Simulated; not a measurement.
Values are calculated unless marked as measured or tabulated.
Q: The mean radii <r> (bohr) of the occupied orbitals of an atom or ion are listed with their occupations. Level of theory: non-relativistic Kohn-Sham, PBE, spin-polarised, spherical densities, point nucleus (a radial shooting solver on a logarithmic mesh with Libxc functionals).

orbital  occ.      <r>
1s up       1  0.01496
1s down     1  0.01496
2s up       1  0.06240
2s down     1  0.06240
2p up       3  0.05256
2p down     3  0.05256
3s up       1   0.1542
3s down     1   0.1542
3p up       3   0.1459
3p down     3   0.1459
3d up       5   0.1259
3d down     5   0.1259
4s up       1   0.3236
4s down     1   0.3236
4p up       3   0.3215
4p down     3   0.3215
4d up       5   0.3145
4d down     5   0.3144
4f up       7   0.2953
4f down     7   0.2953
5s up       1   0.6509
5s down     1   0.6504
5p up       3   0.6726
5p down     3   0.6720
5d up       5   0.7292
5d down     5   0.7285
6s up       1    1.414
6s down     1    1.419
6p up       3    1.547
5f up       7   0.9295
6p down     2    1.554
5f down     4   0.9307
6f up       1    3.405

Name the element and its charge. Open shells, if any, are filled with parallel spins first.

A: Z = 101, mendelevium, charge +4: Md4+ in [Hg] 5f11 6p5 6f1. The 1s radius gives Z: for a bare nucleus <r> = 1.5/Z, 0.01485 bohr for Z = 101, and screening makes it slightly larger (0.01496 here). The occupations add up to 97, and the charge is Z minus that.

Timing: the calculation behind this took 0.28 s (wall time) on one thread (processor not recorded).
